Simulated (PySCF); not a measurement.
Hf(OiPr)4, C12H28HfO4, SMILES CC(C)[O][Hf]([O]C(C)C)([O]C(C)C)[O]C(C)C, singlet (GFN2-xTB optimised geometry):

```
45

Hf     0.206     0.363     0.000
O     -0.461     2.134     0.000
C     -1.836     2.341     0.094
C     -2.209     2.889     1.480
C     -2.605     1.043    -0.187
H     -2.121     3.098    -0.663
H     -1.972     2.147     2.239
H     -3.270     3.123     1.524
H     -1.639     3.792     1.684
H     -2.315     0.655    -1.167
H     -2.344     0.312     0.586
H     -3.680     1.219    -0.173
O     -0.368    -0.364     1.639
C      0.249     0.209     2.756
C      1.640    -0.399     2.991
C     -0.632    -0.006     3.996
H      0.369     1.301     2.586
H      1.543    -1.464     3.199
H      2.125     0.083     3.836
H      2.249    -0.261     2.097
H     -1.622     0.414     3.833
H     -0.739    -1.072     4.182
H     -0.185     0.467     4.866
O      2.096     0.363     0.000
C      2.630     1.400    -0.760
C      2.611     2.712     0.039
C      1.846     1.555    -2.073
H      3.680     1.141    -0.996
H      1.579     2.934     0.316
H      3.016     3.531    -0.551
H      3.207     2.599     0.943
H      1.816     0.596    -2.593
H      0.820     1.859    -1.837
H      2.311     2.297    -2.720
O     -0.358    -0.592    -1.526
C     -0.317    -1.969    -1.327
C     -1.537    -2.448    -0.524
C      0.971    -2.371    -0.590
H     -0.332    -2.457    -2.321
H     -1.513    -1.985     0.464
H     -1.519    -3.531    -0.415
H     -2.455    -2.164    -1.035
H      1.838    -1.981    -1.124
H      0.947    -1.929     0.413
H      1.054    -3.454    -0.516
```

Level of theory: CAM-B3LYP/def2-SVP, def2 effective core potentials past Kr (PySCF 2.14.0).

### Question
What are the frontier orbital energies and the dipole moment?

### Answer
HOMO-2 -8.96 eV, HOMO-1 -8.82 eV, HOMO -8.75 eV, LUMO 1.55 eV, LUMO+1 2.05 eV; dipole moment 0.47 D.

On the same geometry PBE/def2-SVP, def2 effective core potentials past Kr (PySCF) gives HOMO-2 -6.05 eV, HOMO-1 -5.91 eV, HOMO -5.84 eV, LUMO -0.46 eV, LUMO+1 0.50 eV; dipole moment 0.46 D.
